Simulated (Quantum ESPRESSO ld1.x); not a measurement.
Charge is removed step by step from the 5d (averaged over the sub-levels emptied) level of Po2+, starting from [Hg] 6p2. Method: Dirac Kohn-Sham, PW91, spin-unpolarised, spherical densities, point nucleus; open shells are shared between the two j in proportion to 2j + 1; computed with ld1.x of Quantum ESPRESSO 7.5.

| removed (e) | E - E(0) (eV) | eigenvalue (eV) | E minus straight line (eV) |
|---|---|---|---|
| 0 | 0.000 | -51.388 | 0.000 |
| 0.125 | 6.543 | -53.298 | -0.854 |
| 0.25 | 13.325 | -55.226 | -1.469 |
| 0.375 | 20.350 | -57.171 | -1.841 |
| 0.5 | 27.619 | -59.133 | -1.970 |
| 0.625 | 35.134 | -61.111 | -1.852 |
| 0.75 | 42.897 | -63.105 | -1.485 |
| 0.875 | 50.911 | -65.115 | -0.869 |
| 1 | 59.176 | -67.141 | 0.000 |

Removing the whole electron costs 59.176 eV by Delta-SCF, against 51.388 eV from minus the eigenvalue at the starting occupation. Slater's transition state (half an electron removed) gives 59.133 eV. Integrating minus the eigenvalue over the occupation (Janak's theorem) gives 59.176 eV. The mean slope of the eigenvalue, de/dn, is 15.8 eV per electron.

Cost: 9 timed runs behind this needed 0.85 to 1.2 s of wall time each (median 0.97 s), on one thread (processor not recorded).
